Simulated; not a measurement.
All-electron atom: Tb3+ in [Kr] 4d10 4f8 5s1 5p6 6p1 (not the ground configuration). Method: scalar-relativistic Kohn-Sham, PBE, spin-polarised, spherical densities, point nucleus; open shells are filled with parallel spins first (spin-orbit coupling, left out, can overturn this in heavy ions); computed with a radial shooting solver on a logarithmic mesh with Libxc functionals.

Unscreened Slater integrals over Kohn-Sham orbitals (eV). They are taken over the spin-up orbitals. Empty in this configuration: 5d.

integral,value
"F0(6p,6p)",7.0631
"F2(6p,6p)",3.9120
"F0(6p,4f)",9.2616
"F2(6p,4f)",1.4093
"G2(6p,4f)",0.37903
"G4(6p,4f)",0.34873
"F0(6p,5p)",8.7655
"F2(6p,5p)",2.4476
"G0(6p,5p)",0.47936
"G2(6p,5p)",0.66397
"F0(6p,5s)",8.9062
"G1(6p,5s)",0.78304
"F0(6p,5d)",8.3615
"F2(6p,5d)",3.1924
"G1(6p,5d)",1.4947
"G3(6p,5d)",1.2651
"F0(4f,4f)",31.422
"F2(4f,4f)",14.905
"F4(4f,4f)",9.3431
"F6(4f,4f)",6.7188
"F0(4f,5p)",20.106
"F2(4f,5p)",7.0408
"G2(4f,5p)",3.5949
"G4(4f,5p)",2.8117
"F0(4f,5s)",22.304
"G3(4f,5s)",4.1795
"F0(4f,5d)",15.570
"F2(4f,5d)",4.1961
"F4(4f,5d)",2.1021
"G1(4f,5d)",1.9494
"G3(4f,5d)",1.6240
"G5(4f,5d)",1.2493
"F0(5p,5p)",16.809
"F2(5p,5p)",9.1137
"F0(5p,5s)",17.857
"G1(5p,5s)",12.023
"F0(5p,5d)",13.996
"F2(5p,5d)",6.9533
"G1(5p,5d)",8.2416
"G3(5p,5d)",5.1273
"F0(5s,5s)",19.200
"F0(5s,5d)",14.521
"G2(5s,5d)",5.3639
"F0(5d,5d)",12.336
"F2(5d,5d)",6.5203
"F4(5d,5d)",4.3501

Derived for the open shells (J is the average intra-shell exchange parameter used in DFT+U). 4f: F4/F2 = 0.627, F6/F2 = 0.451, J = (286 F2 + 195 F4 + 250 F6)/6435 = 1.207 eV. 6p: J = F2/5 = 0.7824 eV.

Cost: the run behind this took 0.39 s on one thread (processor not recorded).
